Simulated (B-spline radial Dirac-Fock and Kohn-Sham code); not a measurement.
## Scattering functions of Mo²⁹⁺

System: molybdenum as Mo²⁹⁺ in the configuration [Ne] 3s2 3p1.

Calculated with a radial B-spline solver, using configuration-average Dirac-Fock orbitals. f₀ is the Fourier transform of the spherical electron density, S the Waller-Hartree incoherent function, and s = sin θ/λ. The electron scattering factor follows from the Mott-Bethe formula f_e = 0.023934 Å⁻¹·(Z − f₀)/s².

```
s (Å⁻¹)      f₀       S  f_e (Å)
      0  13.000   0.000        –
   0.05  12.988   0.017  277.748
   0.07  12.977   0.034  141.764
   0.08  12.970   0.044  108.565
    0.1  12.953   0.069   69.522
   0.13  12.920   0.116   41.183
   0.16  12.879   0.175   27.226
   0.21  12.794   0.298   15.851
   0.26  12.686   0.449   10.379
   0.33  12.503   0.702    6.483
   0.42  12.215   1.083    4.041
   0.53  11.796   1.606    2.573
   0.67  11.188   2.305    1.643
   0.84  10.390   3.123    1.072
   1.06   9.355   4.049    0.695
   1.34   8.164   5.013    0.451
   1.69   6.955   6.025    0.294
   2.13   5.779   7.161    0.191
   2.69   4.560   8.408    0.124
   3.39   3.309   9.614    0.081
   4.28   2.226  10.620    0.052
    5.4   1.544  11.340    0.033
   6.82   1.200  11.875    0.021
```

f₀ starts at the number of electrons, 13, and has fallen to half at s ≈ 1.86 Å⁻¹. The sum of ⟨r²⟩ over the electrons is 0.6459 bohr². For an ion f_e diverges as s goes to zero, because of the net charge.
